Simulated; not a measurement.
Results of a calculation; reference values are marked as such.
Species: neutral rutherfordium. Configuration: [Rn] 5f14 6d2 7s2. Level of theory: Dirac Kohn-Sham, exchange-only PBE, spin-unpolarised, spherical densities, point nucleus; open shells fill j = l - 1/2 first (a radial shooting solver on a logarithmic mesh with Libxc functionals).

Spin-orbit splittings of the eigenvalues, e(l+1/2) - e(l-1/2), with zeta = 2 splitting/(2l+1) and mean radii in bohr:

shell,occ.,splitting (eV),zeta (eV),<r> j=l-1/2,<r> j=l+1/2
2p,6,7211,4807,0.03659,0.04864
3p,6,1714,1143,0.1129,0.1344
3d,10,317.4,127.0,0.1151,0.1211
4p,6,473.6,315.7,0.2574,0.2977
4d,10,81.64,32.66,0.2904,0.3016
4f,14,23.20,6.628,0.2827,0.2880
5p,6,127.0,84.65,0.5388,0.6224
5d,10,18.47,7.390,0.6732,0.7008
5f,14,2.974,0.8497,0.9318,0.9631
6p,6,20.35,13.57,1.263,1.547
6d,2,0.7774,0.3110,2.837,3.363

Time and hardware: the calculation behind this needed 0.34 s of wall time on one thread (processor not recorded).
